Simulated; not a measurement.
Species: Fe IV. Configuration: [Ne] 3s2 3p5 3d5 4s1 (not the ground configuration). Calculated with a radial shooting solver on a logarithmic mesh with Libxc functionals: scalar-relativistic Kohn-Sham, Wu-Cohen GGA, spin-polarised, spherical densities, point nucleus; open shells are filled with parallel spins first.

Local quantities along the radius. ELF = 1/(1 + alpha^2) is the electron localisation function; alpha = (tau - tau_W)/tau_unif compares the Pauli kinetic energy density with that of the uniform gas (summed over spins); r v_xc is r times the local exchange-correlation potential of spin up (hartree bohr); 4 pi r^2 rho is in e/bohr; s = |grad rho|/(2 (3 pi^2)^(1/3) rho^(4/3)) is the reduced gradient. tau is taken from the large components.

r (bohr)    ELF    alpha   r v_xc  4 pi r^2 rho       s
0.004207  1.000  0.01733  -0.1226         2.330  0.4483
0.005477  1.000  0.01873  -0.1468         3.662  0.4444
0.007075  1.000  0.02082  -0.1758         5.571  0.4462
0.00914   0.999  0.02400  -0.2107         8.273  0.4540
0.0119    0.999  0.02918  -0.2532         12.04  0.4690
0.01537   0.999  0.03742  -0.3003         16.63  0.4918
0.02002   0.997  0.05229  -0.3533         21.98  0.5261
0.02586   0.994  0.07956  -0.4058         26.95  0.5729
0.03367   0.981   0.1384  -0.4561         30.54  0.6380
0.04349   0.932   0.2693  -0.4956         31.25  0.7153
0.05618   0.749   0.5795  -0.5224         29.01  0.7812
0.07316   0.407    1.208  -0.5408         25.48  0.7451
0.0945    0.275    1.623  -0.5616         24.35  0.5208
0.1231    0.435    1.139  -0.6518         27.90  0.3105
0.159     0.712   0.6360  -0.7840         33.36  0.3222
0.2053    0.824   0.4614  -0.8635         34.27  0.4632
0.2674    0.742   0.5897  -0.8643         26.86  0.6773
0.3454    0.338    1.399  -0.8157         16.98  0.7975
0.4497    0.217    1.900  -0.8282         12.99  0.4054
0.5809    0.590   0.8333   -1.042         15.10  0.2473
0.7504    0.785   0.5231   -1.155         15.43  0.4324
0.9771    0.728   0.6107   -1.117         10.69  0.7159
1.262     0.476    1.050  -0.9762         5.223   1.065
1.644     0.252    1.722  -0.8140         2.101   1.332
2.123     0.334    1.414  -0.7119        0.9402   1.519
2.765     0.603   0.8114  -0.5347        0.3589   2.449
3.571     0.734   0.6027  -0.4273       0.08400   5.043
4.613     0.668   0.7050  -0.3129      0.009079   13.62
6.007     0.287    1.575  -0.1168     0.0003027   53.43

On this mesh the ELF has minima near r = 0.095, 0.39, 1.6 bohr, which separate the shells, and maxima near 0.21 (0.82), 0.75 (0.79), 3.6 (0.73).

Self-consistent cycle (total energy in hartree, residual of the potential): 1: -1265.023487, 6e+00; 2: -1267.015184, 3e+00; 3: -1267.793030, 3e-01; 4: -1267.798462, 3e-01; 5: -1267.807003, 3e-03; 6: -1267.807034, 1e-03; 7: -1267.807034, 3e-04; 8: -1267.807034, 3e-05; 9: -1267.807034, 1e-05; 10: -1267.807034, 5e-06; 11: -1267.807034, 3e-06; 12: -1267.807034, 2e-07; 13: -1267.807034, 2e-09.

Time and hardware: the calculation behind this took 0.14 s of wall time on one thread (processor not recorded).
